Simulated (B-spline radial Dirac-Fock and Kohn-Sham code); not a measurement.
**Scattering functions of Th⁸²⁺**

System: the Th⁸²⁺ ion, [He] 2s2 2p4.

Input file task.json (cfg lists n, l and occupation; rrms is the nuclear radius in fm):

```json
{"items": [{
  "Z": 90,
  "q": 82,
  "cfg": [[1, 0, 2], [2, 0, 2], [2, 1, 4]],
  "A": 232,
  "rrms": 5.7848,
  "do": ["scatter"],
  "s": [0.0, 0.05, 0.1, 0.15, 0.2, 0.25, 0.3, 0.35, 0.4, 0.45, 0.5, 0.6, 0.7, 0.8, 0.9, 1.0, 1.1, 1.2, 1.4, 1.6, 1.8, 2.0, 2.5, 3.0, 3.5, 4.0, 5.0, 6.0],
  "pz": [0, 0.1, 0.14, 0.21, 0.3, 0.44, 0.63, 0.92, 1.3, 1.9, 2.8, 4.0, 5.8, 8.4, 12.0, 18.0, 26.0, 37.0, 53.0, 77.0, 110.0],
  "hv_scatter": [2000, 5000, 10000, 17479.3, 30000, 50000, 100000, 1000000]
}]}
```

Run with: `python xray_run.py task.json out`

Method: Dirac-Fock densities. Computed with a radial finite-basis atomic code. f₀ is the Fourier transform of the spherical electron density, S the Waller-Hartree incoherent function, and s = sin θ/λ.

```tsv
s (Å⁻¹)	f₀	S
0	8.000	0.000
0.05	8.000	0.001
0.1	7.998	0.002
0.15	7.996	0.005
0.2	7.994	0.008
0.25	7.990	0.013
0.3	7.985	0.019
0.35	7.980	0.026
0.4	7.974	0.033
0.45	7.967	0.042
0.5	7.960	0.052
0.6	7.942	0.075
0.7	7.921	0.101
0.8	7.897	0.132
0.9	7.870	0.167
1	7.840	0.205
1.1	7.807	0.247
1.2	7.771	0.292
1.4	7.691	0.394
1.6	7.600	0.508
1.8	7.498	0.635
2	7.388	0.772
2.5	7.073	1.155
3	6.715	1.581
3.5	6.327	2.030
4	5.920	2.486
5	5.097	3.364
6	4.321	4.136
```

f₀ starts at the number of electrons, 8. The sum of ⟨r²⟩ over the electrons is 0.02202 bohr².
